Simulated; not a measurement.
A set of 12 reactions (hydrogenolysis), with CCSD(T)/CBS values in kJ/mol:

```
                                            reaction     ΔE
`[SiH3]C(Cl)(Cl)[TeH]` + H₂ → `[SiH3]C(Cl)Cl` + H₂Te  -52.8
`C=C[SiH](C)O[SiH3]` + H₂ → `C[SiH2]O[SiH3]` + `C=C`  -10.2
             `[SiH3]/C=C\CCl` + H₂ → `C=CCCl` + SiH₄  -25.2
              `CS[SiH](C)S` + H₂ → `CS[SiH2]S` + CH₄  -18.1
                     `CNBB(O)S` + H₂ → `OBS` + `BNC`  -36.5
        `C/C=N\[SiH2]Cl` + H₂ → `C/C=N\[SiH3]` + HCl   92.3
    `C[SiH](F)[SiH2]S` + H₂ → `C[SiH2]F` + `[SiH3]S`  -27.3
                 `CCC(=O)OC` + H₂ → `COC(C)=O` + CH₄  -66.3
     `[SiH3][SiH2]SCS` + H₂ → `CS[SiH2][SiH3]` + H₂S  -67.8
     `[F][Ga]([SH])[Cl]` + H₂ → `[F][GaH][Cl]` + H₂S   65.3
                          `IC(I)I` + H₂ → `ICI` + HI  -80.0
          `O[SiH](S)[GeH3]` + H₂ → `O[SiH2]S` + GeH₄  -12.4
```

Gas-phase electronic energies from the program, PBE0-D4/def2-TZVP geometries. CCSD(T)/CBS adds triple-zeta CCSD(T) − MP2 to the extrapolated MP2 energy (def2 sets, frozen cores). This one scheme is used for every species. Double bonds are as drawn, so ΔE can hold a change between cis and trans. Functionals use def2-TZVPP. B3LYP here is the variant with VWN-RPA as its local correlation; programs differ in this. def2 core potentials past Kr. For Ga, Ge, I, Te outer-core shells are correlated without core-valence functions, which leaves a few kJ/mol of doubt a bond. Scalar relativity is left out up to krypton. One conformer a species, not always the lowest.

(1) Give the mean, mean absolute and largest difference (level minus CCSD(T)/CBS, kJ/mol) for: PBE-D4, PBE0-D4, B3LYP-D4, ωB97X-V, ωB97M-V, B3LYP, HF/def2-TZVPP, CCSD/def2-TZVPP, CCSD(T)/def2-TZVPP, HF/def2-QZVPP, MP2/def2-QZVPP, SCS-MP2/def2-QZVPP, MP2/CBS(def2), CCSD/CBS(def2). (Best estimate.)

The largest T1 diagnostic in the set is 0.014, for `CNBB(O)S` (customary mark 0.02).

CCSD(T)/CBS is a level of theory with its own doubt, and the functionals carry their triple-zeta basis error, so these figures describe this set and don't rank the functionals.

Answers

(1) Computed: 
```json
{"level": "PBE-D4", "mean": "4.6", "mean absolute": "5.1", "largest": "17.3"}
{"level": "PBE0-D4", "mean": "-1.0", "mean absolute": "4.0", "largest": "-13.1"}
{"level": "B3LYP-D4", "mean": "-2.2", "mean absolute": "3.0", "largest": "-8.8"}
{"level": "ωB97X-V", "mean": "-5.5", "mean absolute": "5.5", "largest": "-17.3"}
{"level": "ωB97M-V", "mean": "-4.3", "mean absolute": "4.4", "largest": "-14.5"}
{"level": "B3LYP", "mean": "-15.8", "mean absolute": "15.8", "largest": "-31.0"}
{"level": "HF/def2-TZVPP", "mean": "-32.9", "mean absolute": "32.9", "largest": "-60.1"}
{"level": "CCSD/def2-TZVPP", "mean": "-10.9", "mean absolute": "10.9", "largest": "-22.2"}
{"level": "CCSD(T)/def2-TZVPP", "mean": "-4.7", "mean absolute": "4.7", "largest": "-12.4"}
{"level": "HF/def2-QZVPP", "mean": "-33.2", "mean absolute": "33.2", "largest": "-59.3"}
{"level": "MP2/def2-QZVPP", "mean": "5.6", "mean absolute": "5.8", "largest": "14.2"}
{"level": "SCS-MP2/def2-QZVPP", "mean": "-2.1", "mean absolute": "3.2", "largest": "-9.0"}
{"level": "MP2/CBS(def2)", "mean": "7.7", "mean absolute": "7.7", "largest": "19.2"}
{"level": "CCSD/CBS(def2)", "mean": "-6.2", "mean absolute": "6.2", "largest": "-11.1"}
```

Wall-clock times of runs on species here (2 to 16 atoms): PBE-D4/def2-TZVPP single point (35 runs), 0.1 to 7 s each on 2 to 4 threads, plus one NVIDIA H100 GPU for one of the runs; B3LYP-D4/def2-TZVPP single point (35 runs), 0.1 to 11 s each on 2 to 4 threads, plus one NVIDIA H100 GPU for one of the runs; CCSD(T)/def2-QZVPP single point (11 runs), 0.15 to 33 s each on 2 threads, plus one NVIDIA H100 GPU for 3 of the runs; wB97M-V/def2-TZVPP single point (35 runs), 0.15 to 31 s each on 2 to 4 threads, plus one NVIDIA H100 GPU for one of the runs; PBE0-D4/def2-TZVP relaxation (35 runs), 0.15 s to 2.7 min each on 2 to 4 threads, plus one NVIDIA H100 GPU for 2 of the runs; PBE0-D4/def2-TZVP vibrational analysis (31 runs), 0.15 s to 7.6 min each on 2 to 4 threads, plus one NVIDIA H100 GPU for 2 of the runs. They ran on various AMD EPYC, Arm Neoverse and Intel Xeon processors (where recorded). Some hosts and some GPUs were shared, and the program was a development build.
